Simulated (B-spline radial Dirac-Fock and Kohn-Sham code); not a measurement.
Level of theory: the Dirac equation of a negative muon with reduced mass in the field of a spherical finite nucleus, with the Uehling potential to all orders; nuclear polarisation, deformation, hyperfine structure, self-energy, higher-order vacuum polarisation, relativistic recoil and electron screening are left out; a B-spline atomic structure program. The nuclear charge is a Gaussian distribution.

Q: A muonic atom of atomic mass 277.15 u emits these computed lines: 2p3/2 → 1s1/2 7920 keV, 3d5/2 → 2p3/2 3954 keV, 4f7/2 → 3d5/2 1660 keV, 5g9/2 → 4f7/2 768.5 keV. Which element is it, and what rms charge radius was used?

A: Meitnerium (Z = 109, nuclide ²⁷⁷Mt); the high transitions hardly feel the nucleus and fix Z. The 2p → 1s line lies 24970 keV below the value for a point nucleus without QED, which for this nuclear model gives a radius near 6.02 fm (6.0196 fm was used).
